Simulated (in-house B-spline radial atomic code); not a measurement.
Stripping astatine of all its electrons. The total binding energy is the sum of the 85 successive ionisation energies. Configuration: [Xe] 4f14 5d10 6s2 (6p1/2)2 (6p3/2)3. Computed with a radial B-spline atomic code at the basis-set limit: Dirac-Hartree-Fock, average of the jj configuration, Fermi nucleus of rms radius 5.53912 fm.

Dirac-Coulomb total energy: -22909.7743 hartree. First-order corrections (hartree): Breit 27.5, self-energy 24.28, vacuum polarisation -5.143, recoil 0.0353.

(1) What total binding energy follows, and how does it compare with the sum of NIST's ionisation energies?

(2) What share of the binding belongs to the last two electrons?

## Answers

(1) 622137 eV from the corrected total, against 622296 ± 470 eV from NIST's table (measured, semi-empirical and theoretical entries, uncertainties added in quadrature). The difference, +160 eV, is within about twice the table's uncertainty, so it can't show the correlation energy.

(2) 35 % by NIST's values (217817.2 eV).

The run behind this needed 1.5 s of wall time on one thread (processor not recorded).
